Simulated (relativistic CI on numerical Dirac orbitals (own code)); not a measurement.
**Lv109+: computed level list**

Calculated at this level of theory: Dirac-Coulomb-Breit CI, KLI orbitals optimised for each configuration, QED by a radiative potential, unscaled Slater integrals (own radial code, finite nucleus).

Configuration list (outside the closed core 1s2): 2s2.2p3, 2s.2p4, 2p5, 2s2.2p2.3s, 2s2.2p2.3p, 2s2.2p2.3d, 2p4.3s, 2s.2p3.3s, 2p4.3p, 2s2.2p2.4s, 2p4.3d, 2s2.2p2.4p, 2s2.2p.3s2, 2s.2p3.3p, 2s2.2p2.4d, 2s2.2p2.4f. Levels of other configurations are missing.

| No. | Configuration | Term | J | E (10³ cm⁻¹) | % | Next component (%) | Lifetime (s) |
| --- | --- | --- | --- | --- | --- | --- | --- |
| 41 | 2s.2p3.3p | 2D | 3/2 | 279111 | 37 | 20 4F | 2.05e-16 |
| 42 | 2s2.2p2.3p | 4D° | 5/2 | 305805 | 49 | 37 4P° | 3.63e-15 |
| 43 | 2s2.2p2.3p | 2F° | 7/2 | 305820 | 66 | 34 4D° | 3.67e-15 |
| 44 | 2s2.2p2.3p | 2P° | 1/2 | 305834 | 38 | 29 4P° | 3.64e-15 |
| 45 | 2s2.2p2.3p | 2D° | 3/2 | 305839 | 51 | 35 2P° | 3.65e-15 |
| 46 | 2s2.2p2.3p | 4S° | 3/2 | 306298 | 37 | 30 2D° | 3.64e-15 |
| 47 | 2s2.2p2.3p | 2D° | 5/2 | 306306 | 68 | 14 2F° | 3.66e-15 |
| 48 | 2s2.2p2.3p | 2P° | 1/2 | 306751 | 87 | 9 4D° | 3.16e-15 |
| 49 | 2s2.2p2.3d | 2F | 5/2 | 307175 | 45 | 44 4F | 7.75e-16 |
| 50 | 2s2.2p2.3d | 4F | 3/2 | 307231 | 43 | 27 2P | 1.98e-16 |
| 51 | 2s2.2p2.3d | 2G | 7/2 | 307263 | 59 | 25 2F | 1.45e-15 |
| 52 | 2s2.2p2.3d | 4D | 1/2 | 307383 | 70 | 18 2P | 2.39e-16 |
| 53 | 2s2.2p2.3d | 2D | 5/2 | 307423 | 39 | 26 2F | 6.51e-17 |
| 54 | 2s2.2p2.3d | 2D | 3/2 | 307467 | 49 | 23 2P | 7.19e-17 |
| 55 | 2s2.2p2.3d | 2P | 1/2 | 307650 | 39 | 26 2S | 7.35e-17 |
| 56 | 2s.2p3.3p | 4D | 7/2 | 309974 | 52 | 23 6P | 3.92e-15 |
| 57 | 2s.2p3.3p | 2P | 3/2 | 310193 | 33 | 28 4P | 9.77e-16 |
| 58 | 2s.2p3.3p | 4P | 5/2 | 310467 | 39 | 29 2D | 1.08e-15 |
| 59 | 2s.2p3.3p | 2P | 1/2 | 310589 | 42 | 25 4P | 5.88e-16 |
| 60 | 2s.2p3.3p | 2D | 5/2 | 311578 | 35 | 28 4P | 3.48e-16 |
| 61 | 2s.2p3.3p | 2P | 3/2 | 311877 | 40 | 23 2D | 3.60e-16 |
| 62 | 2s.2p3.3p | 4P | 1/2 | 311939 | 36 | 31 2P | 4.72e-16 |
| 63 | 2s2.2p2.3d | 4D | 7/2 | 313218 | 49 | 36 4F | 1.94e-14 |
| 64 | 2s2.2p2.3d | 2G | 9/2 | 313259 | 66 | 34 4F | 1.56e-13 |
| 65 | 2s2.2p2.3d | 2P | 3/2 | 313419 | 49 | 22 4P | 1.45e-16 |
| 66 | 2s2.2p2.3d | 2F | 5/2 | 313420 | 40 | 35 2D | 1.42e-16 |
| 67 | 2s2.2p2.3d | 4P | 5/2 | 313588 | 45 | 32 2D | 6.50e-17 |
| 68 | 2s2.2p2.3d | 2F | 7/2 | 313608 | 72 | 17 4F | 6.47e-17 |
| 69 | 2s2.2p2.3d | 2D | 3/2 | 313835 | 59 | 23 2P | 9.49e-17 |
| 70 | 2s2.2p2.3d | 2P | 1/2 | 313864 | 54 | 39 2S | 9.44e-17 |
| 71 | 2s.2p4 | 4P | 1/2 | 339402 | 44 | 34 2S | 3.26e-16 |
| 72 | 2p5 | 2P° | 1/2 | 344366 | 100 |  | 1.65e-16 |
| 73 | 2s2.2p2.4s | 4P | 3/2 | 361948 | 86 | 13 2P |  |
| 74 | 2s2.2p2.4s | 2D | 5/2 | 361992 | 66 | 34 4P |  |
| 75 | 2s2.2p2.4s | 2P | 1/2 | 361992 | 67 | 33 4P |  |
| 76 | 2s2.2p2.4s | 2D | 3/2 | 362045 | 66 | 31 2P |  |
| 77 | 2s2.2p2.4p | 4P° | 1/2 | 362468 | 50 | 28 4D° |  |
| 78 | 2s2.2p2.4p | 4D° | 3/2 | 362479 | 53 | 24 2D° |  |
| 79 | 2s2.2p2.4p | 2F° | 5/2 | 362503 | 52 | 30 2D° |  |
| 80 | 2s2.2p2.4p | 2P° | 3/2 | 362907 | 44 | 25 2D° |  |
| 81 | 2s2.2p2.4p | 4D° | 5/2 | 375765 | 52 | 35 4P° |  |
| 82 | 2s2.2p2.4p | 2P° | 1/2 | 375782 | 38 | 29 4P° |  |
| 83 | 2s2.2p2.4p | 2D° | 3/2 | 375791 | 53 | 28 2P° |  |
| 84 | 2s2.2p2.4p | 2F° | 7/2 | 375796 | 66 | 34 4D° |  |
| 85 | 2s2.2p2.4p | 4S° | 3/2 | 375925 | 35 | 28 2D° |  |
| 86 | 2s2.2p2.4p | 2D° | 5/2 | 375940 | 69 | 14 2F° |  |
| 87 | 2s2.2p2.4p | 2P° | 1/2 | 376110 | 88 | 8 4D° |  |
| 88 | 2s2.2p2.4d | 4F | 5/2 | 376284 | 51 | 39 2F |  |
| 89 | 2s2.2p2.4d | 4F | 3/2 | 376292 | 43 | 26 2P |  |
| 90 | 2s2.2p2.4d | 2G | 7/2 | 376332 | 59 | 25 2F |  |
| 91 | 2s2.2p2.4d | 4D | 1/2 | 376346 | 72 | 17 2P |  |
| 92 | 2s2.2p2.4d | 2D | 5/2 | 376390 | 38 | 32 2F |  |
| 93 | 2s2.2p2.4d | 2D | 3/2 | 376418 | 48 | 23 2P |  |
| 94 | 2s2.2p2.4d | 2P | 1/2 | 376488 | 40 | 27 2S |  |
| 95 | 2s2.2p2.4d | 4D | 7/2 | 378877 | 47 | 38 4F |  |
| 96 | 2s2.2p2.4d | 2G | 9/2 | 378922 | 66 | 34 4F |  |
| 97 | 2s2.2p2.4d | 2P | 3/2 | 378960 | 46 | 22 4P |  |
| 98 | 2s2.2p2.4d | 2F | 5/2 | 378961 | 44 | 20 2D |  |
| 99 | 2s2.2p2.4d | 2D | 5/2 | 379026 | 48 | 36 4P |  |
| 100 | 2s2.2p2.4d | 2F | 7/2 | 379045 | 72 | 14 4F |  |
| 101 | 2s2.2p2.4d | 2D | 3/2 | 379123 | 58 | 27 2P |  |
| 102 | 2s2.2p2.4f | 4G° | 5/2 | 379140 | 41 | 32 2D° |  |
| 103 | 2s2.2p2.4d | 2P | 1/2 | 379145 | 54 | 40 2S |  |
| 104 | 2s2.2p2.4f | 4G° | 7/2 | 379147 | 54 | 26 2G° |  |
| 105 | 2s2.2p2.4f | 4F° | 3/2 | 379185 | 41 | 30 4D° |  |
| 106 | 2s2.2p2.4f | 2G° | 7/2 | 379188 | 52 | 28 2F° |  |
| 107 | 2s2.2p2.4f | 2H° | 9/2 | 379197 | 62 | 23 2G° |  |
| 108 | 2s2.2p2.4f | 2F° | 5/2 | 379208 | 59 | 19 4F° |  |
| 109 | 2s2.2p2.4f | 2D° | 3/2 | 379253 | 49 | 35 4F° |  |
| 110 | 2s2.2p2.4f | 2P° | 1/2 | 379276 | 66 | 34 4D° |  |

Energies count from the lowest computed level; ° marks odd parity; lifetimes are radiative, by E1, M1, E2, M2 decay to levels of this space only; some are left blank where a channel outside the calculation adds to the decay or the decay crosses a small, uncertain gap.

The mean weight of the leading LS term, summed over parents, in these 70 levels is 53 %, and that of the leading jj configuration (from the same eigenvectors) 100 %, so jj coupling describes them better and the LS labels are nominal.

At this charge energies of transitions that change n are usually good to better than 1 %, and those within a shell (Δn = 0) to a few per cent.

LS names give the leading component of a level, which can be under half, so a name can repeat, a term be missing and a line seem to break the LS rules.

Time and hardware: a run of the calculation behind this needed 0.46 s of wall time on one thread (processor not recorded).
